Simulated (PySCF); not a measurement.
Geometry:
```tsv
atom	x (Å)	y (Å)	z (Å)
Ga1	0.006	0.007	-1.164
N2	0.028	-0.012	1.042
C3	0.013	-0.020	2.195
C4	-0.008	-0.031	3.643
H5	0.472	0.878	4.030
H6	0.532	-0.911	4.019
H7	-1.047	-0.067	4.000
C8	1.975	0.017	-1.447
H9	2.202	-0.026	-2.525
H10	2.465	-0.851	-0.978
H11	2.445	0.932	-1.052
C12	-0.992	1.712	-1.398
H13	-1.084	1.953	-2.471
H14	-0.478	2.561	-0.918
H15	-2.014	1.653	-0.990
C16	-0.991	-1.695	-1.425
H17	-1.983	-1.664	-0.947
H18	-0.445	-2.567	-1.029
H19	-1.156	-1.875	-2.501
```

Geometry: PBE0-D3(BJ)/def2-SVP; GIAO shifts from PySCF 2.14.0 with density-fitted response routines, gas phase, non-relativistic, averaged over equivalent atoms.

At B3LYP/pcSseg-1 (pcSseg-2 on Ga) (225 basis functions, 41 s wall time on 1 thread of an Arm Neoverse V2, shared host):
```
                             atoms  δ (ppm)
                               Ga1    519.4
                                N2    268.8
                                C3    121.0
                                C4      0.6
                        C8/C12/C16     -6.7
                          H5/H6/H7     2.02
H9/H10/H11/H13/H14/H15/H17/H18/H19    -0.41
```

References, each an isolated molecule treated in the same way: [Ga(H2O)6]3+ for 71Ga (σ = 1798.95 ppm); 15N (σ = 263.54 ppm) against NH3; 13C (σ = 179.24 ppm), 1H (σ = 31.38 ppm) vs TMS.

Predict the values at PBE/pcSseg-1 (pcSseg-2 on Ga) on the same geometry.

Answers


```tsv
atoms	δ at PBE/pcSseg-1 (pcSseg-2 on Ga)	change
Ga1	510.1	-9.3
N2	266.8	-2.0
C3	118.7	-2.3
C4	0.8	+0.2
C8/C12/C16	-6.2	+0.5
H5/H6/H7	1.99	-0.03
H9/H10/H11/H13/H14/H15/H17/H18/H19	-0.37	+0.04
```

References, each an isolated molecule treated in the same way: 71Ga (σref 1747.17) against [Ga(H2O)6]3+; 15N (σref 265.06) against NH3; 13C (σref 180.03), 1H (σref 31.20) against TMS.

The largest change is at Ga1 (Ga bonded to 3 C, N). Cost: 225 basis functions, 48 s wall time on 1 thread of an Arm Neoverse V2, shared host. The order of the carbon signals is the same at both levels.

Relativistic effects, spin–orbit coupling among them, are left out; they matter for Ga and for the light atoms bonded to it. Experimental scales use liquid or dissolved standards, which lie at an offset from isolated NH3 (liquid NH3: subtract about 20 ppm). Unscaled 15N shifts of sp2 nitrogen come out 20 to 40 ppm too high even then.
